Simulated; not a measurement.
All-electron atom: Pa3+ in [Rn] 5f1.5 6d0.5 (fractional occupations, a model configuration). Method: scalar-relativistic Kohn-Sham, PBE, spin-unpolarised, spherical densities, finite nucleus; Fermi nuclear charge, rms radius 5.6995 fm; computed with a radial shooting solver on a logarithmic mesh with Libxc functionals.

Unscreened Slater integrals over Kohn-Sham orbitals (eV).

integral    value
F0(6d,6d)  9.5693
F2(6d,6d)  5.1842
F4(6d,6d)  3.5012
F0(6d,5f)  11.407
F2(6d,5f)  4.3010
F4(6d,5f)  2.4315
G1(6d,5f)  2.8364
G3(6d,5f)  2.1115
G5(6d,5f)  1.5889
F0(6d,6p)  10.939
F2(6d,6p)  5.3424
G1(6d,6p)  5.8095
G3(6d,6p)  3.6838
F0(6d,6s)  11.413
G2(6d,6s)  2.9315
F0(5f,5f)  17.075
F2(5f,5f)  8.4386
F4(5f,5f)  5.4640
F6(5f,5f)  3.9913
F0(5f,6p)  14.738
F2(5f,6p)  6.9443
G2(5f,6p)  5.0850
G4(5f,6p)  3.6936
F0(5f,6s)  16.576
G3(5f,6s)  5.6550
F0(6p,6p)  13.537
F2(6p,6p)  7.4444
F0(6p,6s)  14.684
G1(6p,6s)  9.2529
F0(6s,6s)  16.353

Derived for the open shells (J is the average intra-shell exchange parameter used in DFT+U). 5f: F4/F2 = 0.648, F6/F2 = 0.473, J = (286 F2 + 195 F4 + 250 F6)/6435 = 0.6957 eV. 6d: Racah B = F2/49 - 5 F4/441 = 0.06610 eV, C = 35 F4/441 = 0.2779 eV, C/B = 4.20, F4/F2 = 0.675, J = (F2 + F4)/14 = 0.6204 eV.

The run behind this needed 0.17 s of wall time on one thread (processor not recorded).
